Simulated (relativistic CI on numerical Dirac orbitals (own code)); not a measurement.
**Energy levels of Fl⁸⁵⁺**

Calculated at this level of theory: Dirac-Coulomb-Breit CI, orbitals from a KLI potential per configuration, QED by a radiative potential, unscaled Slater integrals (own radial code, finite nucleus).

CI space (outside the closed core [Ar]): 3d10 4s, 3d10 4p, 3d10 4d, 3d10 4f, 3d10 5s, 3d10 5p, 3d9 4s2, 3d10 5d, 3d10 5f, 3d9 4p2, 3d10 5g, 3d8 4s 4p2, 3d9 4s 4p, 3d9 4p 4d, 3d10 6s, 3d8 4s 4d2, 3d10 6p, 3d9 4p 4f, 3d10 6d, 3d8 4s 4f2, 3d9 4d2, 3d10 6f, 3d9 4s 4d, 3d9 4d 4f, 3d10 7s, 3d9 4s 4f, 3d9 4f2, 3d10 8s, 3d8 4s2 4p, 3d8 4s2 4d, 3d9 4s 5s, 3d8 4s2 4f, 3d9 4s 5p, 3d8 4s 4p 4d, 3d9 4s 5d, 3d8 4s 4p 4f. Levels of other configurations are missing.

The lowest level is 3d10 4s 2S_1/2, with 100 % of that term; Hund's rules for 3d10 4s give 2S with J = 1/2, in agreement.

```csv
No.,Configuration,Term,J,E (10³ cm⁻¹),%,Next component (%),Landé g,jj configuration (%)
1,3d10 4s,2S,1/2,0.0,100,,1.978,4s (100)
2,3d10 4p,2P°,1/2,1728.2,100,,0.642,4p1/2 (100)
3,3d10 4p,2P°,3/2,10529.2,100,,1.318,4p3/2 (100)
4,3d10 4d,2D,3/2,12896.8,100,,0.783,4d3/2 (100)
5,3d10 4d,2D,5/2,14447.4,100,,1.185,4d5/2 (100)
6,3d10 4f,2F°,5/2,16829.0,100,,0.843,4f5/2 (100)
7,3d10 4f,2F°,7/2,17331.3,100,,1.129,4f7/2 (100)
8,3d10 5s,2S,1/2,27917.1,100,,1.988,5s (100)
9,3d10 5p,2P°,1/2,28753.8,100,,0.652,5p1/2 (100)
10,3d9 4s2,2D,5/2,32470.5,100,,1.170,3d5/2^5 (100)
11,3d10 5p,2P°,3/2,32952.3,100,,1.324,5p3/2 (100)
12,3d9 4s 4p,4D°,5/2,33973.4,29,28 4P°,1.241,3d5/2^5 4s 4p1/2 (100)
13,3d9 4s 4p,2F°,7/2,34096.1,43,34 4F°,1.212,3d5/2^5 4s 4p1/2 (100)
14,3d10 5d,2D,3/2,34104.4,100,,0.790,5d3/2 (100)
15,3d9 4s 4p,2F°,5/2,34111.9,37,29 2D°,1.118,3d5/2^5 4s 4p1/2 (100)
16,3d9 4s 4p,2P°,3/2,34125.2,39,31 2D°,1.115,3d5/2^5 4s 4p1/2 (100)
17,3d10 5d,2D,5/2,34873.6,100,,1.191,5d5/2 (100)
18,3d9 4p2,2D,5/2,35892.7,38,18 4D,1.171,3d5/2^5 4p1/2^2 (100)
19,3d10 5f,2F°,5/2,35947.6,100,,0.848,5f5/2 (100)
20,3d10 5f,2F°,7/2,36222.9,100,,1.135,5f7/2 (100)
21,3d9 4s2,2D,3/2,36616.3,100,,0.766,3d3/2^3 3d5/2^6 (100)
22,3d10 5g,2G,7/2,36817.4,100,,0.880,5g7/2 (100)
23,3d10 5g,2G,9/2,36947.5,100,,1.103,5g9/2 (100)
24,3d9 4s 4p,4F°,3/2,38122.0,64,17 2D°,0.604,3d3/2^3 3d5/2^6 4s 4p1/2 (100)
25,3d9 4s 4p,2F°,5/2,38244.2,41,34 4F°,0.985,3d3/2^3 3d5/2^6 4s 4p1/2 (100)
26,3d9 4s 4p,2P°,3/2,38283.2,29,28 2D°,1.076,3d3/2^3 3d5/2^6 4s 4p1/2 (100)
27,3d9 4s 4p,4D°,1/2,38296.2,51,43 2P°,0.403,3d3/2^3 3d5/2^6 4s 4p1/2 (100)
28,3d9 4p2,2D,3/2,40056.2,43,31 4F,0.766,3d3/2^3 3d5/2^6 4p1/2^2 (100)
29,3d10 6s,2S,1/2,41869.0,100,,1.993,6s (100)
30,3d10 6p,2P°,1/2,42334.3,100,,0.656,6p1/2 (100)
31,3d9 4s 4p,4F°,9/2,42808.1,100,,1.309,3d5/2^5 4s 4p3/2 (100)
32,3d9 4s 4p,2D°,5/2,42874.3,42,33 4P°,1.306,3d5/2^5 4s 4p3/2 (100)
33,3d9 4s 4p,2D°,3/2,42881.1,35,35 2P°,1.217,3d5/2^5 4s 4p3/2 (100)
34,3d9 4s 4p,4D°,7/2,42886.2,57,31 2F°,1.293,3d5/2^5 4s 4p3/2 (100)
35,3d9 4s 4p,2P°,1/2,42897.7,80,10 4P°,0.766,3d5/2^5 4s 4p3/2 (100)
36,3d9 4s 4p,2F°,7/2,43079.8,72,15 4F°,1.170,3d5/2^5 4s 4p3/2 (100)
37,3d9 4s 4p,2P°,3/2,43095.6,66,20 2D°,1.180,3d5/2^5 4s 4p3/2 (100)
38,3d9 4s 4p,2D°,5/2,43124.9,63,21 2F°,1.139,3d5/2^5 4s 4p3/2 (100)
39,3d9 4p2,4D,7/2,44614.0,49,36 4F,1.289,3d5/2^5 4p1/2 4p3/2 (100)
40,3d9 4p2,2G,9/2,44633.5,63,32 4F,1.158,3d5/2^5 4p1/2 4p3/2 (95)
41,3d9 4p2,2P,3/2,44653.5,43,21 4P,1.259,3d5/2^5 4p1/2 4p3/2 (98)
42,3d10 6p,2P°,3/2,44660.1,100,,1.327,6p3/2 (100)
43,3d9 4p2,2F,5/2,44661.7,41,32 2D,1.075,3d5/2^5 4p1/2 4p3/2 (98)
44,3d9 4p2,2P,1/2,44677.9,49,39 2S,1.223,3d5/2^5 4p1/2 4p3/2 (94)
45,3d9 4p2,2D,3/2,44679.2,55,28 2P,0.958,3d5/2^5 4p1/2 4p3/2 (97)
46,3d9 4p2,4P,5/2,44695.1,45,32 2D,1.293,3d5/2^5 4p1/2 4p3/2 (98)
47,3d9 4p2,2F,7/2,44708.0,68,17 4F,1.132,3d5/2^5 4p1/2 4p3/2 (96)
48,3d9 4s 4d,4P,3/2,45211.1,45,30 4S,1.632,3d5/2^5 4s 4d3/2 (99)
49,3d9 4s 4d,2G,7/2,45259.4,48,33 4G,0.961,3d5/2^5 4s 4d3/2 (100)
50,3d9 4s 4d,4D,5/2,45285.4,39,26 4F,1.213,3d5/2^5 4s 4d3/2 (99)
51,3d10 6d,2D,3/2,45304.8,100,,0.793,6d3/2 (100)
52,3d9 4s 4d,2G,9/2,45316.9,46,40 4G,1.136,3d5/2^5 4s 4d3/2 (95)
53,3d9 4s 4d,2P,1/2,45324.8,34,29 2S,1.297,3d5/2^5 4s 4d3/2 (95)
54,3d9 4s 4d,2D,3/2,45369.8,40,25 2P,1.001,3d5/2^5 4s 4d3/2 (96)
55,3d9 4s 4d,2F,7/2,45380.8,31,29 4F,1.154,3d5/2^5 4s 4d3/2 (95)
56,3d9 4s 4d,2F,5/2,45392.4,43,24 2D,1.032,3d5/2^5 4s 4d3/2 (96)
57,3d10 6d,2D,5/2,45742.2,100,,1.194,6d5/2 (100)
58,3d10 6f,2F°,5/2,46328.7,100,,0.851,6f5/2 (100)
59,3d10 6f,2F°,7/2,46491.4,100,,1.137,6f7/2 (100)
60,3d9 4s 4d,4G,11/2,46763.5,100,,1.250,3d5/2^5 4s 4d5/2 (100)
61,3d9 4s 4d,2P,3/2,46793.4,55,24 4S,1.400,3d5/2^5 4s 4d5/2 (100)
62,3d9 4p 4d,4P°,1/2,46800.8,56,20 4D°,1.774,3d5/2^5 4p1/2 4d3/2 (100)
63,3d9 4s 4d,2P,1/2,46835.1,55,29 2S,0.942,3d5/2^5 4s 4d5/2 (99)
64,3d9 4p 4d,4D°,3/2,46839.4,36,19 4P°,1.124,3d5/2^5 4p1/2 4d3/2 (100)
65,3d9 4p 4d,2H°,9/2,46845.4,39,26 4H°,0.980,3d5/2^5 4p1/2 4d3/2 (100)
66,3d9 4s 4d,4D,7/2,46850.1,57,37 2F,1.278,3d5/2^5 4s 4d5/2 (100)
67,3d9 4s 4d,4F,9/2,46858.3,67,29 2G,1.240,3d5/2^5 4s 4d5/2 (100)
68,3d9 4s 4d,2D,5/2,46874.3,47,35 4P,1.277,3d5/2^5 4s 4d5/2 (100)
69,3d9 4p 4d,4F°,5/2,46886.3,32,19 2D°,1.030,3d5/2^5 4p1/2 4d3/2 (100)
70,3d9 4p 4d,4G°,7/2,46894.0,28,25 2G°,1.000,3d5/2^5 4p1/2 4d3/2 (100)
```

Energies count from the lowest computed level; ° marks odd parity. Filled j subshells are mostly left out of the jj labels.

The mean weight of the leading LS term, summed over parents, in these 70 levels is 68 %, and that of the leading jj configuration (from the same eigenvectors) 99 %, so jj coupling describes them better and the LS labels are nominal.

At this charge energies of transitions that change n are usually good to better than 1 %, and those within a shell (Δn = 0) to a few per cent.

LS names give the leading component of a level, which can be under half, so a name can repeat, a term be missing and a line seem to break the LS rules.

Run time: the calculation behind this took 5.9 s (wall time) on one thread (processor not recorded).
